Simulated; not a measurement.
The protactinium ion Pa+, 90 electrons, occupied as [Rn] 5f2 7s2. Method: Dirac Kohn-Sham, PBE, spin-unpolarised, spherical densities, point nucleus; open shells are shared between the two j in proportion to 2j + 1; speed of light set to 1370.36 atomic units (10 times the physical value, a model run); computed with a radial shooting solver on a logarithmic mesh with Libxc functionals.

Unscreened Slater integrals over Kohn-Sham orbitals (hartree). Large and small components are both included.

F0(7s1/2,7s1/2): 0.21481
F0(7s1/2,5f7/2): 0.27195
G3(7s1/2,5f7/2): 0.013881
F0(7s1/2,5f5/2): 0.27195
G3(7s1/2,5f5/2): 0.013875
F0(7s1/2,6p3/2): 0.26279
G1(7s1/2,6p3/2): 0.019490
F0(5f7/2,5f7/2): 0.67219
F2(5f7/2,5f7/2): 0.33385
F4(5f7/2,5f7/2): 0.21710
F6(5f7/2,5f7/2): 0.15897
F0(5f7/2,5f5/2): 0.67226
F2(5f7/2,5f5/2): 0.33389
F4(5f7/2,5f5/2): 0.21713
G2(5f7/2,5f5/2): 0.33389
G4(5f7/2,5f5/2): 0.21713
G6(5f7/2,5f5/2): 0.15899
F0(5f7/2,6p3/2): 0.53117
F2(5f7/2,6p3/2): 0.23394
G2(5f7/2,6p3/2): 0.15079
G4(5f7/2,6p3/2): 0.11225
F0(5f5/2,5f5/2): 0.67234
F2(5f5/2,5f5/2): 0.33393
F4(5f5/2,5f5/2): 0.21716
F0(5f5/2,6p3/2): 0.53120
F2(5f5/2,6p3/2): 0.23393
G2(5f5/2,6p3/2): 0.15074
G4(5f5/2,6p3/2): 0.11222
F0(6p3/2,6p3/2): 0.46982
F2(6p3/2,6p3/2): 0.25817

Timing: the calculation behind this needed 0.23 s on one thread (processor not recorded).
